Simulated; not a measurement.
Harmonic frequencies (cm⁻¹) at PBE0-D4/def2-TZVP from the program: 89, 112, 132, 158, 195, 218, 230, 289, 411, 443, 498, 501, 531, 711, 753, 795, 857, 878, 911, 934, 939, 1276, 1443, 1447, 1585, 2209, 2218, 2228, 3051, 3135, 3148, 3590, 3684.

Each molecule was computed in one conformer, which needn't be the lowest.

(1) Which molecule is it?
A. `CN[SiH]([SiH3])Cl`
B. `C[SiH2]N[SiH2]Cl`
C. `C[Si](N)([SiH3])Cl`
D. `CN([SiH3])[SiH2]Cl`

## Answers

(1) C.

Wall times of runs on species here: PBE0-D4/def2-TZVP vibrational analysis (4 runs), 87 s to 6.6 min each. They ran on 4 threads of various AMD EPYC, Arm Neoverse and Intel Xeon processors (where recorded). Some shared hosts; development build.
